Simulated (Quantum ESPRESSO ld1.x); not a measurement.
The numbers below are computed, except where a source is named.
Species: Pb V. Configuration: [Xe] 4f14 5d10 (the NIST ground configuration). Code: ld1.x of Quantum ESPRESSO 7.5. Model: Dirac Kohn-Sham, PW91, spin-unpolarised, spherical densities, point nucleus.

X-ray form factor f0, the Fourier transform of the density (f0(0) = 78):

sin(theta)/lambda (1/angstrom),f0 (electrons)
0.05,77.380
0.1,75.602
0.15,72.882
0.2,69.517
0.25,65.813
0.3,62.031
0.4,54.927
0.5,48.910
0.6,43.971
0.8,36.288
1,30.263
1.25,24.321
1.5,20.057
2,15.329

Run time: the run behind this took 0.92 s (wall time) on one thread (processor not recorded).
